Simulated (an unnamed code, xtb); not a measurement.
A geometry optimisation of C4H9BSe with r2SCAN-D4/def2-SVP

The starting geometry of this gas-phase singlet was built from a drawn formula by distance geometry and a force field; its bonds are those of `B[C@@H]1CCC[Se]1`.

```xyz
15

C    -0.8474    0.4391   -1.4122
C     0.3778   -0.0752   -0.5410
C     1.4418    0.9394   -0.7205
C     0.8310    2.2962   -0.4576
B    -2.2553   -0.3098   -0.9249
Se   -1.0163    2.2889   -1.1734
H    -2.6332   -0.1837    0.1900
H    -2.8384   -0.8927   -1.7415
H    -0.6821    0.1902   -2.4788
H     0.0807   -0.2357    0.5181
H     0.7270   -1.0624   -0.9712
H     2.2454    0.7372    0.0151
H     1.8346    0.9194   -1.8022
H     1.4453    3.1189   -0.9254
H     0.7836    2.5047    0.6498
```

**Question.** Where would you expect an optimisation with r2SCAN-D4/def2-SVP to take it?

**Answer.** A new bond forms, giving a structure given below by its coordinates. Contacts that close: B5–Se6 (2.89 → 2.20 Å).

The energy falls by 1.05 eV over 17 steps:

```tsv
step	E − E(last) (eV)
1	1.051
3	0.527
5	0.417
6	0.347
8	0.174
10	0.052
12	0.010
13	0.002
15	0.000
17	0.000
```

Final geometry (Å):

```yaml
atoms:
  - { symbol: C, position_ang: [-0.7121, -0.0860, -1.5204] }
  - { symbol: C, position_ang: [0.5793, -0.2991, -0.7238] }
  - { symbol: C, position_ang: [1.4209, 0.9833, -0.6610] }
  - { symbol: C, position_ang: [0.4837, 2.1595, -0.4227] }
  - { symbol: B, position_ang: [-2.0518, 0.2750, -0.8046] }
  - { symbol: Se, position_ang: [-0.9584, 1.9327, -1.7460] }
  - { symbol: H, position_ang: [-2.0441, 0.4255, 0.3985] }
  - { symbol: H, position_ang: [-3.1000, 0.1851, -1.4045] }
  - { symbol: H, position_ang: [-0.7222, -0.5236, -2.5270] }
  - { symbol: H, position_ang: [0.3107, -0.6023, 0.3023] }
  - { symbol: H, position_ang: [1.1674, -1.1207, -1.1642] }
  - { symbol: H, position_ang: [2.1862, 0.9272, 0.1340] }
  - { symbol: H, position_ang: [1.9519, 1.1315, -1.6170] }
  - { symbol: H, position_ang: [0.9518, 3.1395, -0.5997] }
  - { symbol: H, position_ang: [0.0312, 2.1467, 0.5802] }
```

From the same start GFN2-xTB reaches the same bonding as this run.

The end wasn't checked by frequencies. Run with the unnamed code, 68 s on 2 threads of Intel(R) Xeon(R) Processor @ 2.70GHz, with other jobs on the host.
